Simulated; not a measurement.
Species: the sulfur ion S4+. Configuration: [Ne] 3s2. Method: non-relativistic Kohn-Sham, PBE, spin-polarised, spherical densities, point nucleus; computed with a radial shooting solver on a logarithmic mesh with Libxc functionals.

Normalised radial functions P(r) = r R(r), r in bohr:

```
   r/bohr * 2p, o 3s (the largest magnitude, 1.45, reaches the edge; | marks zero, & curves that meet)
 0.004976                             *o
 0.007075                             *o
  0.01006                             * o
  0.01419                             *  o
  0.02018                             |* o
  0.02869                             | * o
  0.04047                             |  * o
  0.05755                             |    &
  0.08183                             |   o    *
   0.1154                             |o            *
   0.1641                          o  |                  *
   0.2334                      o      |                        *
   0.3292                    o        |                          *
   0.4681                       o     |                       *
   0.6656                             |  o            *
   0.9388                             |       *    o
    1.335                             | *              o
    1.898                             *           o
    2.677                             *    o
    3.807                             *o
```

2p: eigenvalue -216.14 eV, 0 radial nodes, <r> = 0.440 bohr, 90 % of the charge inside 0.732 bohr. 3s: eigenvalue -65.745 eV, 2 radial nodes at r = 0.129, 0.595 bohr, <r> = 1.47 bohr, 90 % of the charge inside 2.17 bohr.

Timing: the calculation behind this took 0.12 s of wall time on one thread (processor not recorded).
